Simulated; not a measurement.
The mean radii <r> (bohr) of the occupied orbitals of an atom or ion are listed with their occupations. All-electron calculation, scalar-relativistic Kohn-Sham, PBE, spin-polarised, spherical densities, finite nucleus; Fermi nuclear charge, rms radius of each element as measured or else 0.836 A^(1/3) + 0.57 fm. Program: a radial shooting solver on a logarithmic mesh with Libxc functionals.

orbital  occ.      <r>
1s up       1  0.01388
1s down     1  0.01388
2s up       1  0.05818
2s down     1  0.05818
2p up       3  0.05401
2p down     3  0.05401
3s up       1   0.1480
3s down     1   0.1479
3p up       3   0.1510
3p down     3   0.1509
3d up       5   0.1365
3d down     5   0.1365
4s up       1   0.2932
4s down     1   0.2931
4p up       3   0.3052

Name the element and its charge. Open shells, if any, are filled with parallel spins first.

Answer. Z = 91, protactinium, charge +58: Pa58+ in [Ar] 3d10 4s2 4p3. The 1s radius gives Z: for a bare nucleus <r> = (2 gamma + 1)/(2Z) with gamma = sqrt(1 - (Z/c)^2), 0.01371 bohr for Z = 91, and screening makes it slightly larger (0.01388 here). The occupations add up to 33, and the charge is Z minus that.

Cost: the calculation behind this took 0.17 s of wall time on one thread (processor not recorded).
